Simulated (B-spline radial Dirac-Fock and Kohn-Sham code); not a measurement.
# Electron momentum distribution of Cf⁹⁴⁺: Compton profiles

System: the Cf⁹⁴⁺ ion, configuration 1s2 2s2.

Level of theory: the impulse approximation on relativistic Hartree-Fock (Dirac-Fock) wave functions, averaged over the configuration; an atomic code on a B-spline grid. pz is in atomic units of momentum; subshell profiles are per electron, for a selection of subshells; open shells are spread over both j values by their weights.

| pz | J total | J 1s1/2 | J 2s1/2 |
| --- | --- | --- | --- |
| 7 | 0.05459 | 0.00659 | 0.0207 |
| 10 | 0.04999 | 0.00651 | 0.0185 |
| 15 | 0.04081 | 0.00633 | 0.0141 |
| 20 | 0.03164 | 0.00610 | 0.00972 |
| 30 | 0.01833 | 0.00549 | 0.00367 |
| 40 | 0.01208 | 0.00479 | 0.00125 |
| 60 | 0.007939 | 0.00338 | 0.000589 |
| 100 | 0.003791 | 0.00149 | 0.000402 |

Question: What is the peak value J(0), and which subshell contributes most to it?

Answer: J(0) = 0.05957. The 2s1/2 subshell gives the largest part, 78 %.

Mean momentum ⟨p⟩ by subshell (a.u.): 1s1/2 127, 2s1/2 46.9.

Values without a named source are computed, but for edge energies of neutral atoms, which are taken from tables.
